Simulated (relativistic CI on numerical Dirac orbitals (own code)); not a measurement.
# Calculated levels, Bh7+

Calculated at this level of theory: Dirac-Coulomb-Breit CI, orbitals from a KLI potential per configuration, QED by a radiative potential, unscaled Slater integrals (own radial code, finite nucleus).

Configurations in the expansion (outside the closed core [Xe] 4f14 5d10): 5f14 6s2 6p6, 5f14 6s2 6p5 6d, 5f13 6s2 6p6 6d, 5f13 6s2 6p6 7s, 5f14 6s2 6p5 6f, 5f13 6s2 6p6 5g, 5f14 6s2 6p5 7s, 5f14 6s 6p6 6d, 5f13 6s2 6p6 7p, 5f14 6s2 6p5 7p, 5f13 6s2 6p6 6f, 5f13 6s2 6p6 7d, 5f14 6s 6p6 6f, 5f13 6s2 6p6 8s, 5f14 6s2 6p5 7d, 5f13 6s2 6p6 8p, 5f14 6s2 6p5 8s, 5f14 6p6 6d2, 5f14 6p5 6d3, 5f13 6p6 6d3, 5f13 6p6 6d2 7s, 5f14 6p5 6d2 6f, 5f13 6p6 5g 6d2, 5f14 6p5 6d2 7s. Double excitations out of closed p, d and f shells are left out; levels of such configurations are missing from the list, as are those of other unlisted configurations, and high levels can miss mixing partners. These lack a partner that the ground configuration has and come out too high: 5f13 6s2 6p6 7p, 5f14 6s2 6p5 7p, 5f13 6s2 6p6 6f, 5f13 6s2 6p6 7d, 5f13 6s2 6p6 8s.

```
No.    Configuration  Term  J  E (cm⁻¹)    %  Landé g  Lifetime (s)
  1     5f14 6s2 6p6    1S  0         0  100                       
  2  5f14 6s2 6p5 6d   3P°  0    293137   98                       
  3  5f14 6s2 6p5 6d   3P°  1    301388   76    1.298      6.63e-08
  4  5f13 6s2 6p6 6d   3P°  2    304605   58    1.372              
  5  5f14 6s2 6p5 6d   3F°  3    310078   47    1.098              
  6  5f13 6s2 6p6 6d   3H°  5    315781   53    1.029              
  7  5f14 6s2 6p5 6d   3D°  2    318242   42    1.156      3.66e-02
  8  5f14 6s2 6p5 6d   3F°  4    318708   50    1.201      1.54e-01
  9  5f13 6s2 6p6 6d   3D°  3    323425   41    1.158              
 10  5f14 6s2 6p5 6d   3F°  4    328294   38    1.098      4.42e-02
 11  5f14 6s2 6p5 6d   1D°  2    329476   34    1.147      7.42e-03
 12  5f13 6s2 6p6 6d   3H°  6    335525  100    1.166      1.10e-02
 13  5f13 6s2 6p6 6d   3P°  1    335644   51    1.165      3.26e-08
 14  5f13 6s2 6p6 6d   1D°  2    340969   38    1.099      6.44e-03
 15  5f14 6s2 6p5 6d   3D°  3    342464   42    1.175              
 16  5f13 6s2 6p6 6d   3H°  4    345629   47    1.032      3.04e-03
 17  5f13 6s2 6p6 6d   1P°  1    345676   37    0.984      3.90e-10
 18  5f13 6s2 6p6 6d   3D°  3    346523   31    1.183              
 19  5f13 6s2 6p6 6d   3G°  5    346564   83    1.166              
 20  5f13 6s2 6p6 6d   1G°  4    348658   41    0.975      4.56e-03
 21  5f13 6s2 6p6 6d   3F°  2    351496   48    0.865      1.92e-03
 22  5f13 6s2 6p6 6d   3G°  3    358608   62    0.848              
 23  5f13 6s2 6p6 6d   3P°  0    360322   98               1.86e-03
 24  5f13 6s2 6p6 6d   3D°  1    368146   68    0.801      3.85e-07
 25  5f13 6s2 6p6 6d   3H°  5    370436   47    1.036      1.40e-03
 26  5f13 6s2 6p6 6d   3D°  2    372806   48    0.980              
 27  5f13 6s2 6p6 6d   3F°  3    377349   46    1.002              
 28  5f13 6s2 6p6 6d   3G°  4    379006   54    1.039      1.55e-03
 29  5f14 6s2 6p5 7s   1P°  1    388941   43    1.070      1.14e-10
 30  5f14 6s2 6p5 7s   3P°  2    390296   98    1.495      4.00e-04
 31  5f13 6s2 6p6 7s   3F°  4    402289   99    1.249      3.79e-04
 32  5f13 6s2 6p6 7s   1F°  3    403381   54    1.037              
 33  5f13 6s2 6p6 6d   1P°  1    412275   22    0.987      4.17e-12
 34  5f13 6s2 6p6 7s   3F°  2    434391  100    0.664      3.16e-04
 35  5f13 6s2 6p6 7s   3F°  3    435316   54    1.044              
 36  5f14 6s2 6p5 7p    3P  1    473463   48    1.564      8.05e-11
 37  5f14 6s2 6p5 7p    3D  2    475362   50    1.160      8.80e-11
 38  5f13 6s2 6p6 7p    3D  3    486941   60    1.217      7.90e-11
 39  5f13 6s2 6p6 7p    3G  4    487835   43    1.076      8.01e-11
 40  5f13 6s2 6p6 7p    3G  3    519547   77    0.817      8.02e-11
 41  5f13 6s2 6p6 7p    3F  2    521109   41    0.905      8.17e-11
 42  5f14 6s2 6p5 7p    3D  3    531746   96    1.323      4.58e-11
 43  5f14 6s2 6p5 7p    1P  1    532359   57    1.280      4.73e-11
 44  5f14 6s2 6p5 7p    3P  2    538108   67    1.337      4.91e-11
 45  5f14 6s2 6p5 7p    1S  0    545171   63               5.71e-11
```

Energies count from the lowest computed level; ° marks odd parity; lifetimes are radiative, by E1, M1, E2 decay to levels of this space only; some are left blank where a channel outside the calculation adds to the decay or the decay crosses a small, uncertain gap.

The mean weight of the leading LS term, summed over parents, in these 45 levels is 59 %, and that of the leading jj configuration (from the same eigenvectors) 86 %, so jj coupling describes them better and the LS labels are nominal.

At this charge configurations can still be misplaced by up to about 7 % of their energy. Levels and lines within the n = 5 or 6 shells can be off by up to 10 % or somewhat more, and those that change n by about 2 %, since core polarisation is missing. Levels that differ in their count of f electrons can be misplaced by several ten thousand cm⁻¹, since the correlation energy of f electrons is missing or only estimated; rates across such gaps can be off by orders of magnitude.

LS names give the leading component of a level, which can be under half, so a name can repeat, a term be missing and a line seem to break the LS rules.

Cost: the run behind this took 8.1 s on one thread of Intel Xeon Platinum 8375C (Ice Lake). The host was shared, so the time is rough.
